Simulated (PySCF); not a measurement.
Compound: C₅H₁₀F₂Si.
Structure used (GFN2-xTB), in Å, numbered top down from 1:
```xyz
18
C5H10F2Si angstrom
F      2.6158   -0.3772    1.5385
C      2.1147    0.1575    0.3957
F      2.6745    1.3910    0.2910
C      0.5981    0.2396    0.4467
C      0.0295    0.8782   -0.8222
C     -1.4959    0.7830   -0.7467
Si    -1.8390   -0.9170    0.0492
C     -0.0270   -1.1484    0.6027
H      2.4893   -0.4481   -0.4450
H      0.3325    0.8597    1.3093
H      0.3902    0.3202   -1.6902
H      0.3674    1.9111   -0.9233
H     -1.8796    1.5863   -0.1173
H     -1.9389    0.9178   -1.7310
H     -2.2554   -1.9399   -0.9121
H     -2.7708   -0.8397    1.1753
H      0.0958   -1.5150    1.6193
H      0.4900   -1.8526   -0.0514
```

PySCF, density fitting, gas phase, GFN2-xTB geometry. The standard run uses grid level 2 after a coarse-grid start, the def2-universal JK fitting basis (with tight functions added where the orbital basis needs them), an energy threshold of 1e-9 Eh and DIIS. The changed runs have no coarse-grid stage.

Question: Standard PBE0/pcSseg-1: E = -685.143935 Eh, HOMO -8.508 eV, LUMO 0.744 eV, dipole 2.167 D, 14 cycles (coarse-grid cycles included). What changes at PBE0/pcSseg-1 with: fitting basis def2-qzvpp-jkfit?

Answer: E = -685.143986 Eh (-0.051 mEh), HOMO -8.508 eV (0.000), LUMO 0.744 eV (0.000), dipole 2.167 D (0.000), 10 SCF cycles. Of the changed settings only the fitting basis enters the energy expression; the total energy moves by 0.03 kcal/mol.

The cycles:
```
cycle   1  E = -685.0431047369  dE =  9.079e-01  |g| = 7.362e-01  |ddm| = 3.681e+00
cycle   2  E = -684.9655643911  dE =  7.754e-02  |g| = 1.021e+00  |ddm| = 1.091e+00
cycle   3  E = -685.1434389404  dE = -1.779e-01  |g| = 5.183e-02  |ddm| = 6.515e-01
cycle   4  E = -685.1437822264  dE = -3.433e-04  |g| = 2.961e-02  |ddm| = 6.047e-02
cycle   5  E = -685.1439731564  dE = -1.909e-04  |g| = 7.286e-03  |ddm| = 3.205e-02
cycle   6  E = -685.1439854544  dE = -1.230e-05  |g| = 1.369e-03  |ddm| = 8.583e-03
cycle   7  E = -685.1439858955  dE = -4.411e-07  |g| = 2.395e-04  |ddm| = 1.861e-03
cycle   8  E = -685.1439859059  dE = -1.041e-08  |g| = 8.744e-05  |ddm| = 2.886e-04
cycle   9  E = -685.1439859075  dE = -1.606e-09  |g| = 2.619e-05  |ddm| = 9.574e-05
cycle  10  E = -685.1439859076  dE = -1.346e-10  |g| = 5.465e-06  |ddm| = 2.292e-05
```

Of two timed runs behind this (PBE0/pcSseg-1 NMR shielding; inputs of 18 atoms), the shorter needed 85 s of wall time and the longer 92 s, on one thread (processor not recorded).
